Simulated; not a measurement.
Values are calculated unless marked as measured or tabulated.
The xenon ion Xe2+, configuration [Kr] 4d10 5s1.5 5p4 4f0.5 (fractional occupations, a model configuration). Level of theory: scalar-relativistic Kohn-Sham, SOGGA, spin-polarised, spherical densities, finite nucleus; open shells are filled with parallel spins first (spin-orbit coupling, left out, can overturn this in heavy ions); Fermi nuclear charge, rms radius 4.7859 fm (a radial shooting solver on a logarithmic mesh with Libxc functionals).

Normalised radial functions P(r) = r R(r), r in bohr:

```
   r/bohr * 4d down, o 5s up, + 6s up (the largest magnitude, 1.14, reaches the edge; | marks zero, & curves that meet)
 0.002701                             *&
 0.003661                             *+o
 0.004922                             *+o
  0.00667                             *+ o
  0.00904                             *+ o
  0.01225                             *+ o
   0.0166                             *+ o
   0.0225                             *+o
   0.0305                             +&
  0.04133                           o+| *
  0.05602                         o + |   *
  0.07592                        o  + |     *
   0.1029                          o +|         *
   0.1383                             +o            *
   0.1875                             |  +  o        *
   0.2541                             |  +   o   *
   0.3444                             &
   0.4667              *     o    +   |
   0.6325   *               o     +   |
   0.8572  *                          o+
    1.162          *                  |      +       o
    1.574                    *        |      +             o
    2.134                          * +|                o
    2.869                   +        *|       o
    3.888               +             * o
    5.269                   +         &
    7.141                         +   &
    9.679                            +&
    13.12                             &
```

4d down: eigenvalue -81.397 eV, 1 radial node at r = 0.343 bohr, <r> = 0.872 bohr, 90 % of the charge inside 1.32 bohr. 5s up: eigenvalue -41.282 eV, 4 radial nodes at r = 0.0331, 0.131, 0.349, 0.852 bohr, <r> = 1.78 bohr, 90 % of the charge inside 2.55 bohr. 6s up (empty): eigenvalue -12.148 eV, 5 radial nodes at r = 0.0331, 0.131, 0.347, 0.828, 2.09 bohr, <r> = 4.16 bohr, 90 % of the charge inside 5.92 bohr.

Cost: the run behind this took 0.28 s of wall time on one thread (processor not recorded).
